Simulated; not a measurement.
`CC(C)(C)[NH][Ge]([F])([Cl])[Cl]` + `N=C=O` → `O=C=[N][Ge]([F])([Cl])[Cl]` + tert-butylamine  (ligand exchange at a Ge–N bond)

Program: an electronic-structure code. Geometries: PBE0-D4/def2-TZVP. ΔE: electronic, gas phase. CCSD(T)/CBS adds triple-zeta CCSD(T) − MP2 to the extrapolated MP2 energy (def2 sets, frozen cores). This one scheme is used for every species. DFT in def2-TZVPP. B3LYP here is the variant with VWN-RPA as its local correlation; programs differ in this. HSE06 is defined as in plane-wave codes. For Ge outer-core shells are correlated without core-valence functions, which leaves a few kJ/mol of doubt a bond. Scalar relativity is left out up to krypton. Each species was taken in one conformer, which may not be the lowest.

`CC(C)(C)[NH][Ge]([F])([Cl])[Cl]`:

Cartesian coordinates in Å:
```
C 1.402 -0.763 -0.547
C 0.009 -0.534 0.036
C -0.400 -1.724 0.897
C -0.999 -0.338 -1.086
N -0.007 0.651 0.907
Ge -0.092 2.347 0.339
F 0.801 2.634 -1.113
Cl -2.050 3.013 -0.135
Cl 0.732 3.589 1.850
H 1.707 0.085 -1.163
H 2.138 -0.889 0.252
H 1.422 -1.664 -1.166
H 0.300 -1.863 1.726
H -1.397 -1.571 1.313
H -0.402 -2.643 0.306
H -1.037 -1.231 -1.712
H -1.998 -0.153 -0.687
H -0.721 0.498 -1.734
H 0.591 0.556 1.717
```

`N=C=O`:

```xyz
4

N    -0.721   -0.082   -0.246
C     0.307    0.226    0.310
O     1.215    0.611    0.922
H    -0.801   -0.755   -0.987
```

`O=C=[N][Ge]([F])([Cl])[Cl]`:

Cartesian coordinates in Å:
```
O -0.376 -1.899 2.244
C 0.017 -1.073 1.533
N 0.493 -0.199 0.850
Ge 0.106 0.592 -0.712
F 1.329 1.758 -0.953
Cl -1.747 1.593 -0.644
Cl 0.179 -0.772 -2.317
```

`CC(C)(C)N`:

Z-matrix (Å, degrees):
```
C
C 1 1.523
H 1 1.092 2 111.0
H 1 1.092 2 110.3 3 -120.7
H 1 1.094 2 110.8 3 119.7
C 2 1.523 1 110.0 3 61.6
C 2 1.530 1 109.8 3 -59.2
N 2 1.464 1 107.4 3 178.2
H 6 1.092 2 110.3 1 59.1
H 6 1.094 2 110.8 1 178.8
H 6 1.092 2 111.0 1 -61.6
H 7 1.094 2 110.6 1 -179.3
H 7 1.094 2 111.7 1 60.5
H 7 1.094 2 110.6 1 -59.7
H 8 1.014 2 110.0 1 179.4
H 8 1.014 2 110.0 1 62.3
```

```
             level  ΔE (kJ/mol)  difference from CCSD(T)/CBS
            PBE-D4         -5.5                          2.6
         revPBE-D4         -6.5                          1.6
         r2SCAN-D4         -9.3                         -1.2
            B97M-V        -14.0                         -5.9
           PBE0-D4         -9.6                         -1.5
          B3LYP-D4         -7.9                          0.2
        r2SCANh-D4        -10.4                         -2.3
        r2SCAN0-D4        -12.0                         -3.9
          HSE06-D4        -10.1                         -2.0
          BHLYP-D4        -12.3                         -4.2
      CAM-B3LYP-D4         -9.0                         -0.9
           ωB97X-V         -9.6                         -1.5
           ωB97M-V         -8.4                         -0.3
            B2PLYP        -16.8                         -8.7
          PBE-QIDH        -15.3                         -7.2
               PBE        -13.7                         -5.6
            revPBE        -20.9                        -12.8
              BLYP        -19.7                        -11.6
            r2SCAN        -12.3                         -4.2
              PBE0        -17.3                         -9.2
             B3LYP        -20.6                        -12.5
           r2SCAN0        -15.6                         -7.5
             HSE06        -17.5                         -9.4
             BHLYP        -23.5                        -15.4
         CAM-B3LYP        -17.3                         -9.2
           LC-ωPBE        -14.7                         -6.6
RPA@PBE/def2-TZVPP        -10.8                         -2.7
       HF/def2-SVP        -27.0                        -18.9
      MP2/def2-SVP         -8.8                         -0.7
     CCSD/def2-SVP        -11.4                         -3.3
  CCSD(T)/def2-SVP         -8.7                         -0.6
    MP2/def2-TZVPP        -10.5                         -2.4
SCS-MP2/def2-TZVPP        -15.0                         -6.9
   CCSD/def2-TZVPP        -14.8                         -6.7
CCSD(T)/def2-TZVPP        -11.3                         -3.2
     HF/def2-QZVPP        -36.7                        -28.6
    MP2/def2-QZVPP         -8.9                         -0.8
SCS-MP2/def2-QZVPP        -13.8                         -5.7
      HF/CBS(def2)        -36.8                        -28.7
     MP2/CBS(def2)         -7.2                          0.9
       CCSD(T)/CBS         -8.1                            0
```

Largest T1 diagnostic among the species: 0.018.

The D4 term adds +12.7 kJ/mol with B3LYP and +7.7 kJ/mol with PBE0; it sums over pairs of atoms, weighted by their polarisabilities, and B3LYP, whose exchange is more repulsive, gets the larger term. In def2-TZVPP, CCSD(T) changes the Hartree–Fock value by +24.5 kJ/mol (the triples alone add +3.4 kJ/mol) and MP2 changes it by +25.4 kJ/mol.

CCSD(T)/CBS has its own doubt, a few kJ/mol and more with outer-core shells, so smaller differences from it don't rank the levels.

Wall-clock times of runs on species here (4 to 19 atoms): revPBE-D4/def2-TZVPP single point (4 runs), 1 to 4 s each on 2 to 6 threads, plus one NVIDIA H100 GPU for one of the runs; LC-wPBE/def2-TZVPP single point (2 runs), 4.8 to 6 s each on 2 to 6 threads, plus one NVIDIA H100 GPU for one of the runs; r2SCANh-D4/def2-TZVPP single point (4 runs), 2.2 to 12 s each on 2 to 6 threads, plus one NVIDIA H100 GPU for one of the runs; B3LYP-D4/def2-TZVPP single point (4 runs), 1.5 to 11 s each on 2 to 6 threads, plus one NVIDIA H100 GPU for one of the runs; MP2/def2-QZVPP single point (3 runs), 7.5 to 42 s each on 2 to 6 threads, plus one NVIDIA H100 GPU for 2 of the runs; PBE0-D4/def2-TZVP vibrational analysis (2 runs), 16 s to 5.1 min each on 2 to 4 threads. The processor was AMD EPYC 7R13 (where recorded). Some hosts and some GPUs were shared, so the times are rough. The program was a development build.
